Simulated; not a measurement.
The numbers below are computed, except where a source is named.
All-electron atom: the francium ion Fr3+ in [Hg] 6p3.5 7p0.5 (fractional occupations, a model configuration).

Level of theory: non-relativistic Kohn-Sham, TPSS, spin-polarised, spherical densities, point nucleus; open shells are filled with parallel spins first (spin-orbit coupling, left out, can overturn this in heavy ions); meta-GGA in the generalised Kohn-Sham scheme; relativity is left out, which matters for an element this heavy (a radial shooting solver on a logarithmic mesh with Libxc functionals).

Energy parts (eV):
| part | energy |
|---|---|
| total | -611625.17 |
| kinetic | 611495.76 |
| electron-nucleus | -1450260.23 |
| Hartree | 237937.56 |
| exchange-correlation | -10798.26 |

Orbitals (lengths in bohr, moments of r in powers of bohr; <r^-3> diverges for s and p1/2):
| orbital | occ. | eigenvalue (eV) | <r^-3> |
|---|---|---|---|
| 1s up | 1 | -89478.83 | - |
| 1s down | 1 | -89478.75 | - |
| 2s up | 1 | -15329.49 | - |
| 2s down | 1 | -15329.46 | - |
| 2p up | 3 | -14795.23 | 23600 |
| 2p down | 3 | -14795.17 | 23600 |
| 3s up | 1 | -3788.538 | - |
| 3s down | 1 | -3788.500 | - |
| 3p up | 3 | -3531.398 | 5269 |
| 3p down | 3 | -3531.345 | 5269 |
| 3d up | 5 | -3052.943 | 951.7 |
| 3d down | 5 | -3052.890 | 951.7 |
| 4s up | 1 | -927.9347 | - |
| 4s down | 1 | -927.8726 | - |
| 4p up | 3 | -811.8826 | 1313 |
| 4p down | 3 | -811.8087 | 1313 |
| 4d up | 5 | -597.0924 | 215.0 |
| 4d down | 5 | -597.0052 | 215.0 |
| 4f up | 7 | -302.9888 | 52.60 |
| 4f down | 7 | -302.8866 | 52.61 |
| 5s up | 1 | -207.8686 | - |
| 5s down | 1 | -207.6385 | - |
| 5p up | 3 | -165.6667 | 280.4 |
| 5p down | 3 | -165.4326 | 280.3 |
| 5d up | 5 | -93.9105 | 36.06 |
| 5d down | 5 | -93.5416 | 36.26 |
| 6s up | 1 | -50.5589 | - |
| 6s down | 1 | -48.1576 | - |
| 6p up | 3 | -39.1901 | 45.36 |
| 6p down | 0.5 | -36.7611 | 45.57 |
| 6d up | 0 | -22.3854 | 4.628 |
| 6d down | 0 | -20.5579 | 4.118 |
| 7s up | 0 | -18.4712 | - |
| 7s down | 0 | -17.5717 | - |
| 7p up | 0.5 | -15.2132 | 10.19 |

The highest occupied level is 7p up at -15.213 eV. The configuration is held as typed, so some empty levels lie below it. Summed over all electrons, <r^2> = 61.40 bohr^2, which gives a Langevin (diamagnetic) susceptibility term of -48.6 x 10^-6 cm^3/mol. The electron density at the nucleus is 4.744e+05 e/bohr^3. Virial ratio -V/T = 2.00021. The spin density at the nucleus is -1.339 e/bohr^3 (1s -0.092, 2s 0.055, 3s 0.092, 4s 0.094, 5s 0.402, 6s -1.889). Spin moment in Bohr magnetons: 3.

Time and hardware: the calculation behind this needed 0.26 s of wall time on one thread (processor not recorded).
